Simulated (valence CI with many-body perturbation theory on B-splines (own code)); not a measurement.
# Ds5+: electric-dipole lines

Level of theory: relativistic CI+MBPT: five valence electrons over a frozen Dirac-Fock core [Rn] 5f14, radial functions for each j: 7 s, 7 p, 8 d, 6 f, 4 g, 1 h, with the one-electron correlation potential Σ1 (screened to all orders), the two-electron term Σ2, the three-electron term Σ3, Breit, model QED; selected single and double excitations, second order for the rest, scaled by the run's own slope (own B-spline code, finite nucleus).

No measured levels were compared; by estimate terms of the open shell hold to 2 to 4 % of their energy, and close levels can change places; different configurations can be misplaced against each other by 1,000 to 8,000 cm⁻¹. Among the levels kept, up to 1800 cm⁻¹ of a level comes from second order outside the variational space, and about a tenth of that is noise between levels of different J, which matters for small intervals.

Lines 201 to 250 of 556 in falling wavelength, among levels below 26.179 eV, chosen from the strongest by gf and those to the six lowest levels. Wavelengths and rates use the calculated energies, so an error of 2000 cm⁻¹ moves a line at 76.63 nm by 1.5 % and its rate by three times that or more. Electric multipoles are in the length gauge, E1 and E2 with the static RPA response of the core. Weak lines are less certain than strong ones. Lines between different terms over intervals too small for the method are left out, as are lines whose strength nearly cancels. Where a level lies close to another of its J and parity, the split of strength between their lines is uncertain. The highest levels of a list are the least certain.

Levels are named by their leading jj configuration (3d3/2^4 stands for four electrons in 3d with j = 3/2), which in mixed levels can hold well under half, so a name can repeat and another be missing. Letters in brackets count levels of one name in rising energy.

```tsv
λ vac (nm)	Upper	Lower	A (s⁻¹)	log gf	Branch %
76.63	(6d3/2^2 6d5/2^2 7p1/2) J=7/2 [b]	(6d3/2^3 6d5/2^2) J=9/2	2.51e+08	-0.75	9.7
76.61	(6d3/2^3 7s 7p1/2) J=3/2 [a]	(6d3/2^3 6d5/2^2) J=3/2 [a]	6.67e+07	-1.63	10.9
76.36	(6d3/2^3 6d5/2 7p3/2) J=3/2 [b]	(6d3/2^2 6d5/2^3) J=3/2 [b]	4.17e+08	-0.84	5.3
76.13	(6d3/2^2 6d5/2^2 7p1/2) J=11/2 [a]	(6d3/2^3 6d5/2^2) J=9/2	4.57e+08	-0.32	32.2
75.97	(6d3/2^2 6d5/2^2 7p1/2) J=9/2 [a]	(6d3/2^3 6d5/2^2) J=7/2 [a]	3.18e+08	-0.56	21.3
75.95	(6d3/2^3 6d5/2 7p3/2) J=5/2 [c]	(6d3/2^3 6d5/2 7s) J=5/2 [b]	2.44e+08	-0.90	2.3
75.71	(6d3/2^2 6d5/2^2 7p1/2) J=5/2 [d]	(6d3/2^3 6d5/2^2) J=7/2 [b]	2.23e+08	-0.94	12.2
75.64	(6d3/2 6d5/2^3 7p1/2) J=11/2 [c]	(6d3/2^2 6d5/2^3) J=9/2 [c]	1.74e+08	-0.75	4.6
75.61	(6d3/2^2 6d5/2 7s 7p1/2) J=9/2 [b]	(6d3/2^2 6d5/2^2 7s) J=9/2 [a]	1.73e+08	-0.83	1.9
75.42	(6d3/2^2 6d5/2^2 7p1/2) J=9/2 [d]	(6d3/2^2 6d5/2^3) J=11/2	2.04e+08	-0.76	7.0
75.07	(6d3/2^3 6d5/2 7p3/2) J=3/2 [a]	(6d3/2^3 6d5/2 7s) J=1/2	5.14e+08	-0.76	5.2
75.00	(6d3/2^2 6d5/2^2 7p1/2) J=11/2 [a]	(6d3/2^3 6d5/2^2) J=11/2	8.63e+07	-1.06	6.1
74.88	(6d3/2 6d5/2^3 7p1/2) J=7/2 [b]	(6d3/2^3 6d5/2 7s) J=9/2	1.61e+08	-0.97	4.9
74.83	(6d3/2^3 7s 7p1/2) J=3/2 [a]	(6d3/2^4 7s) J=1/2	5.20e+07	-1.76	8.5
74.21	(6d3/2^3 6d5/2 7p3/2) J=1/2 [a]	(6d3/2^3 6d5/2 7s) J=1/2	7.93e+08	-0.88	19.1
74.20	(6d3/2^2 6d5/2 7s 7p1/2) J=7/2 [a]	(6d3/2^3 6d5/2 7s) J=5/2 [a]	2.22e+08	-0.83	17.1
74.02	(6d3/2 6d5/2^3 7p1/2) J=11/2 [a]	(6d3/2^2 6d5/2^3) J=13/2	2.06e+08	-0.69	13.1
73.95	(6d3/2^2 6d5/2 7s 7p1/2) J=5/2 [c]	(6d3/2^2 6d5/2^3) J=3/2 [b]	4.86e+08	-0.62	11.5
73.94	(6d3/2^2 6d5/2 7s 7p1/2) J=7/2 [c]	(6d3/2^3 6d5/2 7s) J=5/2 [b]	1.76e+08	-0.94	2.9
73.80	(6d3/2 6d5/2^3 7p1/2) J=11/2 [b]	(6d3/2^2 6d5/2^3) J=9/2 [b]	3.36e+08	-0.48	10.2
73.75	(6d3/2^2 6d5/2^2 7p1/2) J=7/2 [b]	(6d3/2^3 6d5/2^2) J=7/2 [a]	2.42e+07	-1.80	0.9
73.59	(6d3/2^3 6d5/2 7p3/2) J=9/2 [b]	(6d3/2^2 6d5/2^3) J=7/2 [d]	5.01e+08	-0.39	4.0
73.54	(6d3/2^2 6d5/2^2 7p1/2) J=3/2 [c]	(6d3/2^3 6d5/2^2) J=5/2 [b]	3.26e+08	-0.98	13.2
73.49	(6d3/2^2 6d5/2^2 7p1/2) J=9/2 [d]	(6d3/2^2 6d5/2^3) J=7/2 [a]	1.40e+08	-0.95	4.8
73.40	(6d3/2^3 6d5/2 7p3/2) J=7/2 [c]	(6d3/2^3 6d5/2 7s) J=5/2 [b]	1.35e+09	-0.06	12.8
73.09	(6d3/2^2 6d5/2^2 7p1/2) J=7/2 [d]	(6d3/2^3 6d5/2^2) J=7/2 [b]	5.97e+08	-0.42	17.6
73.03	(6d3/2^2 6d5/2^2 7p1/2) J=9/2 [b]	(6d3/2^3 6d5/2^2) J=11/2	4.64e+08	-0.43	19.9
72.96	(6d3/2^2 6d5/2^2 7p1/2) J=13/2	(6d3/2^3 6d5/2^2) J=11/2	5.06e+08	-0.25	37.9
72.85	(6d3/2 6d5/2^3 7p1/2) J=9/2 [a]	(6d3/2^2 6d5/2^3) J=11/2	1.72e+08	-0.86	10.9
72.84	(6d3/2^2 6d5/2 7s 7p1/2) J=5/2 [d]	(6d3/2^2 6d5/2^3) J=3/2 [b]	2.80e+08	-0.87	6.4
72.82	(6d3/2^2 6d5/2^2 7p1/2) J=3/2 [a]	(6d3/2^3 6d5/2^2) J=5/2 [a]	3.06e+08	-1.01	24.6
72.71	(6d3/2^3 6d5/2 7p1/2) J=7/2 [a]	(6d3/2^4 6d5/2) J=5/2	1.39e+08	-1.05	13.6
72.63	(6d3/2^3 6d5/2 7p1/2) J=3/2 [b]	(6d3/2^4 6d5/2) J=5/2	1.23e+09	-0.41	56.8
72.63	(6d3/2^2 6d5/2 7s 7p1/2) J=7/2 [b]	(6d3/2^3 6d5/2 7s) J=9/2	4.85e+08	-0.51	22.8
72.58	(6d3/2 6d5/2^3 7p1/2) J=9/2 [c]	(6d3/2^2 6d5/2^3) J=7/2 [b]	2.70e+08	-0.67	9.9
72.56	(6d3/2^2 6d5/2^2 7p1/2) J=7/2 [c]	(6d3/2^3 6d5/2^2) J=9/2	4.49e+08	-0.55	19.5
72.39	(6d3/2^3 6d5/2 7p3/2) J=3/2 [b]	(6d3/2^3 6d5/2 7s) J=3/2 [b]	4.36e+08	-0.86	5.5
72.24	(6d3/2^3 6d5/2 7p3/2) J=5/2 [c]	(6d3/2^2 6d5/2^3) J=7/2 [c]	4.63e+08	-0.66	4.3
72.23	(6d3/2^2 6d5/2^2 7p1/2) J=7/2 [c]	(6d3/2^3 6d5/2^2) J=5/2 [b]	2.71e+08	-0.77	11.8
72.22	(6d3/2^2 6d5/2^2 7p1/2) J=5/2 [a]	(6d3/2^3 6d5/2^2) J=5/2 [a]	1.03e+08	-1.31	7.7
72.03	(6d3/2^2 6d5/2^2 7p1/2) J=5/2 [c]	(6d3/2^3 6d5/2^2) J=7/2 [a]	3.09e+08	-0.84	9.0
71.99	(6d3/2^2 6d5/2^2 7p1/2) J=3/2 [d]	(6d3/2^3 6d5/2 7s) J=3/2 [a]	4.11e+08	-0.89	11.8
71.87	(6d3/2 6d5/2^3 7p1/2) J=5/2 [a]	(6d3/2^2 6d5/2^3) J=7/2 [a]	4.16e+08	-0.71	13.6
71.86	(6d3/2^2 6d5/2^2 7p1/2) J=9/2 [c]	(6d3/2^3 6d5/2^2) J=9/2	4.05e+08	-0.50	15.6
71.85	(6d3/2 6d5/2^3 7p1/2) J=7/2 [d]	(6d3/2^3 6d5/2 7s) J=5/2 [b]	4.14e+08	-0.59	10.9
71.84	(6d3/2^2 6d5/2^2 7p1/2) J=3/2 [b]	(6d3/2^3 6d5/2^2) J=3/2 [a]	3.84e+08	-0.92	27.8
71.84	(6d3/2^2 6d5/2^2 7p1/2) J=1/2 [b]	(6d3/2^3 6d5/2^2) J=3/2 [a]	6.95e+08	-0.97	23.4
71.83	(6d3/2^3 6d5/2 7p3/2) J=5/2 [c]	(6d3/2^3 6d5/2 7s) J=3/2 [b]	2.77e+08	-0.89	2.6
71.76	(6d3/2^2 6d5/2^2 7p1/2) J=5/2 [c]	(6d3/2^3 6d5/2^2) J=3/2 [a]	2.44e+08	-0.95	7.1
71.75	(6d3/2 6d5/2^3 7p1/2) J=5/2 [b]	(6d3/2^3 6d5/2 7s) J=7/2 [a]	4.07e+08	-0.72	16.2
```

Problem. How does gf follow from A for the line at 75.95 nm?

Solution. gf = 1.4992 × (2J+1)_upper × A / σ², with σ = 131670 cm⁻¹ and 2J+1 = 6: gf = 0.126.

Cost: the run behind this took 16 min (wall time) on one thread of Intel Xeon at 2.3 GHz. The host was shared with other jobs.
